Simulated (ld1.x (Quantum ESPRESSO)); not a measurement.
# In: PAW pseudisation with PBE, fully relativistic reference atom.

```json
{
 "Element": "In (Z = 49)",
 "Generator": "ld1.x (Quantum ESPRESSO) 7.5",
 "Type": "PAW",
 "Functional": "PBE",
 "Relativity": "fully relativistic",
 "Frozen core": "[Kr] 4d10",
 "Valence charge": "3",
 "Reference configuration": "5s2 5p1",
 "Partial waves": "5s (bound): rcut 1.85, rcutus 2.30 bohr; 5s channel at 1.05 Ry: rcut 1.85, rcutus 2.30 bohr; 5p (bound): rcut 2.00, rcutus 2.55 bohr; 5p channel at 0.25 Ry: rcut 2.00, rcutus 2.55 bohr; 5d channel at 0.5 Ry: rcut 1.65, rcutus 1.85 bohr; 5d channel at 2 Ry: rcut 1.65, rcutus 1.85 bohr",
 "Local potential": "all-electron potential smoothed inside 1.40 bohr (lloc = -1)",
 "Core correction": "Bessel-smoothed model core, default radius (core density twice the valence density)",
 "Augmentation charge": "BESSEL, radius 1.50 bohr"
}
```

Open shells are filled in proportion to 2j + 1 (rel_dist='average').

Task: Does this generation succeed?

Result: No. ld1.x (Quantum ESPRESSO) 7.5 stopped with "new_paw_hamiltonian: negative rho": the spherical valence density built from the smooth waves and the augmentation charge turned negative at some radius.

Time and hardware: the calculation behind this lasted 0.15 s of wall time on one thread (processor not recorded).
